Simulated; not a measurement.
All-electron atom: Lu6+ in [Xe] 4f10 5d1 (not the ground configuration). Method: scalar-relativistic Kohn-Sham, r2SCAN, spin-polarised, spherical densities, finite nucleus; open shells are filled with parallel spins first (spin-orbit coupling, left out, can overturn this in heavy ions); meta-GGA in the generalised Kohn-Sham scheme; Fermi nuclear charge, rms radius 5.37 fm; computed with a radial shooting solver on a logarithmic mesh with Libxc functionals.

Unscreened Slater integrals over Kohn-Sham orbitals (cm^-1). They are taken over the spin-up orbitals.

| integral | value |
|---|---|
| F0(5d,5d) | 130790 |
| F2(5d,5d) | 70251 |
| F4(5d,5d) | 47576 |
| F0(5d,5p) | 143520 |
| F2(5d,5p) | 74327 |
| G1(5d,5p) | 90562 |
| G3(5d,5p) | 56927 |
| F0(5d,4f) | 164430 |
| F2(5d,4f) | 44153 |
| F4(5d,4f) | 21709 |
| G1(5d,4f) | 16139 |
| G3(5d,4f) | 15038 |
| G5(5d,4f) | 12002 |
| F0(5d,5s) | 148910 |
| G2(5d,5s) | 62171 |
| F0(5p,5p) | 162410 |
| F2(5p,5p) | 88437 |
| F0(5p,4f) | 197280 |
| F2(5p,4f) | 64855 |
| G2(5p,4f) | 27009 |
| G4(5p,4f) | 22410 |
| F0(5p,5s) | 171230 |
| G1(5p,5s) | 115960 |
| F0(4f,4f) | 328570 |
| F2(4f,4f) | 161500 |
| F4(4f,4f) | 102460 |
| F6(4f,4f) | 74047 |
| F0(4f,5s) | 216650 |
| G3(4f,5s) | 32802 |
| F0(5s,5s) | 182250 |

Derived for the open shells (J is the average intra-shell exchange parameter used in DFT+U). 4f: F4/F2 = 0.634, F6/F2 = 0.459, J = (286 F2 + 195 F4 + 250 F6)/6435 = 13160 cm^-1. 5d: Racah B = F2/49 - 5 F4/441 = 894.3 cm^-1, C = 35 F4/441 = 3776 cm^-1, C/B = 4.22, F4/F2 = 0.677, J = (F2 + F4)/14 = 8416 cm^-1.

The calculation behind this took 0.32 s of wall time on one thread (processor not recorded).
